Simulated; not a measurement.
Ionisation ladder of astatine, from At66+ to At84+. Each ion is in the ground configuration listed by NIST, and IE = E(next ion) - E(this ion), with E = 0 for the bare nucleus. Calculated with a radial shooting solver on a logarithmic mesh with Libxc functionals: scalar-relativistic Kohn-Sham, BLYP, spin-polarised, spherical densities, finite nucleus; open shells are filled with parallel spins first (spin-orbit coupling, left out, can overturn this in heavy ions); Fermi nuclear charge, rms radius 5.5391 fm.

At66+: configuration [Ar] 3d1; E (hartree) -17990.2877; IE, Delta-SCF (eV) 7492.7; IE, NIST (eV) 7570; kind theory; error (eV) -77.3
At67+: configuration [Ar]; E (hartree) -17714.9343; IE, Delta-SCF (eV) 8229.7; IE, NIST (eV) 8030; kind theory; error (eV) +199.7
At68+: configuration [Ne] 3s2 3p5; E (hartree) -17412.4989; IE, Delta-SCF (eV) 8372.9; IE, NIST (eV) 8180; kind theory; error (eV) +192.9
At69+: configuration [Ne] 3s2 3p4; E (hartree) -17104.8023; IE, Delta-SCF (eV) 8513.9; IE, NIST (eV) 8330; kind theory; error (eV) +183.9
At70+: configuration [Ne] 3s2 3p3; E (hartree) -16791.9217; IE, Delta-SCF (eV) 8699.7; IE, NIST (eV) 8480; kind theory; error (eV) +219.7
At71+: configuration [Ne] 3s2 3p2; E (hartree) -16472.2120; IE, Delta-SCF (eV) 8846.2; IE, NIST (eV) 9330; kind theory; error (eV) -483.8
At72+: configuration [Ne] 3s2 3p1; E (hartree) -16147.1213; IE, Delta-SCF (eV) 8990.1; IE, NIST (eV) 9500; kind theory; error (eV) -509.9
At73+: configuration [Ne] 3s2; E (hartree) -15816.7421; IE, Delta-SCF (eV) 9867.6; IE, NIST (eV) 9830; kind theory; error (eV) +37.6
At74+: configuration [Ne] 3s1; E (hartree) -15454.1145; IE, Delta-SCF (eV) 10028.5; IE, NIST (eV) 9990; kind theory; error (eV) +38.5
At75+: configuration [Ne]; E (hartree) -15085.5753; IE, Delta-SCF (eV) 21962; IE, NIST (eV) 21210; kind theory; error (eV) +752.4
At76+: configuration [He] 2s2 2p5; E (hartree) -14278.4724; IE, Delta-SCF (eV) 22352; IE, NIST (eV) 21600; kind theory; error (eV) +752.2
At77+: configuration [He] 2s2 2p4; E (hartree) -13457.0429; IE, Delta-SCF (eV) 22735; IE, NIST (eV) 22030; kind theory; error (eV) +705.0
At78+: configuration [He] 2s2 2p3; E (hartree) -12621.5476; IE, Delta-SCF (eV) 23251; IE, NIST (eV) 22420; kind theory; error (eV) +831.2
At79+: configuration [He] 2s2 2p2; E (hartree) -11767.0817; IE, Delta-SCF (eV) 23652; IE, NIST (eV) 25580; kind theory; error (eV) -1928.4
At80+: configuration [He] 2s2 2p1; E (hartree) -10897.9004; IE, Delta-SCF (eV) 24044; IE, NIST (eV) 26090; kind theory; error (eV) -2045.7
At81+: configuration [He] 2s2; E (hartree) -10014.2887; IE, Delta-SCF (eV) 26808; IE, NIST (eV) 26730; kind theory; error (eV) +78.1
At82+: configuration [He] 2s1; E (hartree) -9029.1109; IE, Delta-SCF (eV) 27212; IE, NIST (eV) 27139.0; kind theory; error (eV) +73.4
At83+: configuration [He]; E (hartree) -8029.0721; IE, Delta-SCF (eV) 108385; IE, NIST (eV) 107930.0; kind theory; error (eV) +454.8
At84+: configuration 1s1; E (hartree) -4046.0056; IE, Delta-SCF (eV) 110097; IE, NIST (eV) 109887; kind theory; error (eV) +210.2

Reference values: NIST Atomic Spectra Database (exp. = measured, semi-emp. = semi-empirical, theory = theoretical value adopted there). Errors are taken from the NIST values before rounding. The ionisation energy per charge of the ion left behind rises most, in proportion, at At83+ ([He]), from 327.86 to 1290.3 eV. Open shells are spherical and high-spin; term and fine-structure splittings are not resolved. Spin-orbit splitting is averaged out at the scalar-relativistic level.

Cost: 19 timed runs behind this took 0.04 to 0.12 s of wall time each (median 0.09 s), on one thread (processor not recorded).
